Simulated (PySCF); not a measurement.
**Trend along the halogens: MCa cations**

PBE0 with double-zeta basis sets in PySCF, for the lowest determinant that a PBE0 search found; no spin–orbit coupling. De refers to high-spin ground-configuration atoms (the charge goes to the atom of lower measured ionisation energy or higher electron affinity, which is not always the lowest computed limit). A positive dipole points towards Ca; it is taken about the centre of mass and depends on that origin.

```json
{"M": "F", "basis": "pcseg-1", "charged atom": "Ca+", "state (unpaired electrons)": "singlet (closed shell)", "Re (Å)": "1.875", "ωe (cm⁻¹)": "722", "De (eV)": "5.83", "μ (D)": "8.33"}
{"M": "Cl", "basis": "def2-SVP", "charged atom": "Ca+", "state (unpaired electrons)": "singlet (closed shell)", "Re (Å)": "2.321", "ωe (cm⁻¹)": "461", "De (eV)": "4.54", "μ (D)": "10.56"}
{"M": "Br", "basis": "x2c-SVPall", "charged atom": "Ca+", "state (unpaired electrons)": "singlet (closed shell)", "Re (Å)": "2.467", "ωe (cm⁻¹)": "353", "De (eV)": "3.93", "μ (D)": "12.88"}
{"M": "I", "basis": "def2-SVP", "charged atom": "Ca+", "state (unpaired electrons)": "singlet (closed shell)", "Re (Å)": "2.692", "ωe (cm⁻¹)": "294", "De (eV)": "3.30", "μ (D)": "14.28"}
{"M": "At", "basis": "def2-SVP", "charged atom": "Ca+", "state (unpaired electrons)": "singlet (closed shell)", "Re (Å)": "2.778", "ωe (cm⁻¹)": "268", "De (eV)": "n/a", "μ (D)": "15.02"}
```

The shortest bond is that of CaF⁺ (1.875 Å), the longest that of CaAt⁺ (2.778 Å).

The rows differ in basis set, which adds steps of its own.

Down a group the atoms grow and get heavier, so bonds lengthen and wavenumbers fall; this series shows no clear exception.

Spin–orbit coupling is left out, which matters for elements this heavy, above all for dissociation energies. For an ion De counts to the pair picked by the measured ionisation energies or electron affinities, which need not be the lowest pair at this level.
